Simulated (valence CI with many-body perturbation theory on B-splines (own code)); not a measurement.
**Forbidden lines of Hs⁷⁷⁺**

Level of theory: relativistic CI+MBPT: three valence electrons over a frozen Dirac-Fock core [Ar] 3d10, radial functions for each j: 11 s, 11 p, 10 d, 8 f, 5 g, 2 h, with the one-electron correlation potential Σ1 (screened to all orders), the two-electron term Σ2, the three-electron term Σ3, Breit, model QED; selected single and double excitations, second order for the rest, scaled by the run's own slope (own B-spline code, finite nucleus).

No measured spectrum was set against this ion. As an estimate, large intervals hold to a few tenths of a per cent, small ones and those within an open d or f shell to about a per cent.

Lines 1 to 13 of 13 in falling wavelength, among levels below 23708 × 10³ cm⁻¹, chosen from the decays that carry over 1 % of a level's rate. Wavelengths and rates use the calculated energies. Electric multipoles are in the length gauge with retardation, E1 and E2 with the static RPA response of the core. M1 uses the relativistic operator with retardation. Weak lines are less certain than strong ones. Lines between different terms over intervals too small for the method are left out, as are lines whose strength nearly cancels. The highest levels of a list are the least certain.

Levels are named by their leading jj configuration (3d3/2^4 stands for four electrons in 3d with j = 3/2), which in mixed levels can hold well under half, so a name can repeat and another be missing. Letters in brackets count levels of one name in rising energy.

```tsv
λ vac (nm)	Upper	Lower	Type	A (s⁻¹)	Branch %
1.680	(4s 4p3/2 4d5/2) J=9/2	(4s 4p1/2 4d5/2) J=5/2 [b]	E2	3.88e+07	1.1
1.658	(4s 4p3/2 4d5/2) J=9/2	(4s 4p1/2 4d5/2) J=7/2	M1	1.86e+09	55.1
1.658	(4s 4p3/2 4d5/2) J=9/2	(4s 4p1/2 4d5/2) J=7/2	E2	2.14e+08	6.3
1.631	(4s 4p3/2 4d5/2) J=9/2	(4s 4p1/2 4d5/2) J=5/2 [a]	E2	4.15e+08	12.3
1.615	(4s 4p1/2 4p3/2) J=5/2	(4s 4p1/2^2) J=1/2	E2	5.68e+08	1.1
1.594	(4s^2 4p3/2) J=3/2	(4s^2 4p1/2) J=1/2	M1	1.91e+09	31.7
1.594	(4s^2 4p3/2) J=3/2	(4s^2 4p1/2) J=1/2	E2	7.32e+08	12.2
1.012	(4p1/2 4d3/2 4f5/2) J=9/2	(4s 4p1/2 4f5/2) J=7/2	E2	2.46e+09	1.2
1.001	(4p1/2 4d3/2 4f5/2) J=9/2	(4s 4p1/2 4f5/2) J=5/2 [a]	E2	4.72e+09	2.2
0.9968	(4s 4p1/2 4d3/2) J=5/2	(4s^2 4p1/2) J=1/2	E2	5.67e+09	4.4
0.9866	(4p1/2^2 4d3/2) J=3/2	(4s 4p1/2^2) J=1/2	E2	9.24e+09	2.4
0.8278	(4s 4p1/2 4f5/2) J=5/2 [b]	(4s 4p1/2^2) J=1/2	E2	1.58e+10	1.2
0.8248	(4s^2 4f5/2) J=5/2	(4s^2 4p1/2) J=1/2	E2	1.59e+10	1.3
```

Time and hardware: the run behind this needed 84 s of wall time on one thread of AMD EPYC 7R43 (Zen 3). The host was shared with other jobs, which can slow a run.
